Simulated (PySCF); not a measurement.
BClH2. Atoms are numbered in the order given.

```xyz
4

B      0.0000     0.0000     1.1875
H      0.0000    -1.0456     1.7459
H      0.0000     1.0456     1.7459
Cl     0.0000     0.0000    -0.5547
```

Geometry: B3LYP-D3(BJ)/def2-TZVP.

These are M06-2X/def2-TZVPD (PySCF) values and carry that method's errors.

Mulliken values depend strongly on the basis, most of all with diffuse functions as here. ESP charges are fitted to the potential on shells at 1.4 to 2.0 van der Waals radii. Atomic charges (e):

```
atom  Mulliken  meta-Löwdin  ESP fit    IAO
----  --------  -----------  -------  -----
B1        0.17         0.01     0.23   0.02
H2        0.02         0.02    -0.05   0.02
H3        0.02         0.02    -0.05   0.02
Cl4      -0.22        -0.05    -0.13  -0.06
```
